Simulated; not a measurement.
Values are calculated unless marked as measured or tabulated.
Exchange energies: the exact (Fock) value of the Kohn-Sham orbitals and density-functional approximations, in hartree. Species: Al3+ [Ne]; B+ [He] 2s2; Li2+ 1s1. Code: a radial shooting solver on a logarithmic mesh with Libxc functionals. Model: non-relativistic Kohn-Sham, exchange-only B88, spin-polarised, spherical densities, point nucleus. Every spin shell is full or empty, so the densities are truly spherical. Functionals are evaluated on that one density, not self-consistently.

functional      Al3+        B+       Li2+
exact       -17.4008  -3.48215  -0.932651
LDA          -15.901   -3.0309   -0.80052
PW91         -17.363   -3.4606   -0.91719
PW86         -17.490   -3.5082   -0.93076
OPTX         -17.402   -3.4827   -0.92791
WC           -17.091   -3.3762   -0.89603
B86b         -17.407   -3.4790   -0.92325
G96          -17.420   -3.4764   -0.92976
TPSS         -17.452   -3.4994   -0.93328
r2SCAN       -17.425   -3.4709   -0.93329

Cost: 3 timed runs behind this took 0.06 to 0.1 s of wall time each, on one thread (processor not recorded).
